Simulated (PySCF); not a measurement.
## Zr(C5H4SH)Cl3 (S[c-]12->[Zr+]345([Cl])([Cl])([Cl])<-[cH]([cH]->3[cH]->41)[cH]->52, C$_{5}$H$_{5}$Cl$_{3}$SZr): shieldings with and without spin–orbit coupling

Bonds: Zr1-C2 2.499 Å, Zr1-C4 2.486 Å, Zr1-C5 2.488 Å, Zr1-C6 2.492 Å, Zr1-C7 2.500 Å, Zr1-Cl13 2.364 Å, Zr1-Cl14 2.358 Å, Zr1-Cl15 2.355 Å, C2-S3 1.755 Å, C2-C4 1.421 Å, C2-C7 1.420 Å, C4-C5 1.417 Å, C5-C6 1.414 Å, C6-C7 1.416 Å. S3 carries H8; C4 carries H9; C5 carries H10; C6 carries H11; C7 carries H12.

Calculated values (PySCF 2.14.0): GIAO shieldings, PBE0/pcSseg-1 (x2c-TZVPall-2c with s functions decontracted on Zr), no solvent, finite nuclei, PBE0-D3(BJ)/def2-SVP geometry.

Equivalent atoms are averaged.

Isotropic shieldings, scalar-relativistic X2C:
```tsv
atoms	σ (ppm)
Zr1	1366
C2	54.5
C4/C7	65.4
C5/C6	63.5
H8	27.39
H9/H12	24.85
H10/H11	24.83
```

Task: What does spin–orbit coupling add to each value?

Result: 
| atoms | place against the nearest atom past Zn | spin change | σ, full (ppm) |
| --- | --- | --- | --- |
| Zr1 | itself | +374 | 1740 |
| C2 | bonded | +2.3 | 56.8 |
| C4/C7 | bonded | +0.3 | 65.6 |
| C5/C6 | bonded | +0.1 | 63.6 |
| H8 | 3 bonds away | +0.44 | 27.83 |
| H9/H12 | 2 bonds away | -0.02 | 24.83 |
| H10/H11 | 2 bonds away | +0.01 | 24.84 |

Spin change: spin–orbit X2C less spin-free X2C; at a heavy nucleus it also holds the spin-dependent field terms, which shield all compounds of the element alike (a few ppm at F already). Among H and C the largest spin change is at C2 (bonded): shielded by 2.3 ppm, so its chemical shift falls against a spin-free estimate.

Task: How much does spin–orbit coupling lower the total energy, and what happens to the HOMO–LUMO gap?

Result: With screened-nuclear spin–orbit coupling the energy falls by 5.2 eV, nearly all of it in the cores of the heavy atoms; the gap goes from 4.94 to 4.93 eV.

Of two timed runs behind this (inputs of 15 atoms), the shorter took 2.7 min of wall time and the longer 12 min, on one thread of Intel Xeon Platinum 8375C. The hosts were shared, so the times are rough.
